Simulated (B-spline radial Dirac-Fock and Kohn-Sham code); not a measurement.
What relativity does to the binding energies of Cm²⁺

System: the Cm²⁺ ion, [Rn] 5f8.

Both columns are ΔSCF binding energies of the configuration average from a radial B-spline solver: non-relativistic Hartree-Fock with a point nucleus, and Dirac-Fock with a finite nucleus and the Coulomb interaction alone, averaged over the two j levels with weights 2j+1.

| shell | Hartree-Fock (eV) | Dirac-Fock (eV) | shift (eV) | shift (%) |
| --- | --- | --- | --- | --- |
| 1s | 110382.6 | 129103.7 | +18721.12 | +16.96 |
| 2s | 19461.3 | 24671.2 | +5209.96 | +26.77 |
| 2p | 18830.0 | 20634.0 | +1803.96 | +9.58 |
| 3s | 5037.5 | 6389.0 | +1351.52 | +26.83 |
| 3p | 4726.7 | 5248.4 | +521.63 | +11.04 |
| 3d | 4152.1 | 4123.3 | -28.81 | -0.69 |
| 4s | 1340.3 | 1715.5 | +375.21 | +27.99 |
| 4p | 1193.6 | 1333.3 | +139.77 | +11.71 |
| 4d | 921.1 | 910.8 | -10.30 | -1.12 |
| 4f | 540.9 | 497.5 | -43.33 | -8.01 |
| 5s | 314.1 | 408.6 | +94.51 | +30.09 |
| 5p | 253.8 | 284.8 | +30.95 | +12.19 |
| 5d | 146.7 | 141.2 | -5.49 | -3.74 |
| 5f | 27.29 | 19.99 | -7.31 | -26.77 |
| 6s | 57.36 | 74.92 | +17.56 | +30.61 |
| 6p | 38.71 | 42.90 | +4.19 | +10.82 |

Relativity binds 1s, 2s, 2p, 3s, 3p, 4s, 4p, 5s, 5p, 6s, 6p more strongly, among those listed most of all 6s in relative terms, and 3d, 4d, 4f, 5d, 5f more weakly, because the contracted s and p shells screen the nucleus better.

Values without a named source are computed, but for edge energies of neutral atoms, which are taken from tables.
